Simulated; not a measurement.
Cu(NH3)(NCS) (CH3CuN2S). Charge 0, multiplicity 3. Geometry PBE-D4/def2-SVP, that of the neutral singlet; atoms count from 1.

```xyz
8

Cu   -0.008   -0.030    0.053
N    -0.280   -0.972    1.709
H    -0.587   -1.946    1.562
H    -0.997   -0.527    2.302
H     0.578   -1.022    2.280
N     0.245    0.844   -1.484
C     0.412    1.433   -2.518
S     0.636    2.221   -3.903
```

At PBE0-D4/def2-TZVP a singlet of charge 0 lies 4.20 eV below the triplet at the same geometry.

Question: Estimate the Mulliken populations from the PBE0/def2-TZVP orbitals of the program.

Answer: 
| atom | charge (e) | spin (α − β) | d electrons |
| --- | --- | --- | --- |
| Cu1 | -0.81 | 1.53 | 9.43 |
| N2 | -0.12 | -0.31 | – |
| H3 | 0.19 | 0.13 | – |
| H4 | 0.18 | 0.13 | – |
| H5 | 0.19 | 0.13 | – |
| N6 | 0.10 | 0.20 | – |
| C7 | 0.31 | -0.24 | – |
| S8 | -0.04 | 0.43 | – |
Mulliken values depend strongly on the basis.

Question: Where does the spin sit?

Answer: Summed by element: Cu 1.53, N -0.11, H 0.39, C -0.24, S 0.43, of 2 unpaired in all. Largest on single atoms: Cu1 1.53, S8 0.43, N2 -0.31.

Question: And the Mayer bond orders between heavy atoms (over 0.3)?

Answer: Cu1–N6 0.65 (1.79 Å); N6–C7 2.27 (1.20 Å); C7–S8 1.82 (1.61 Å).
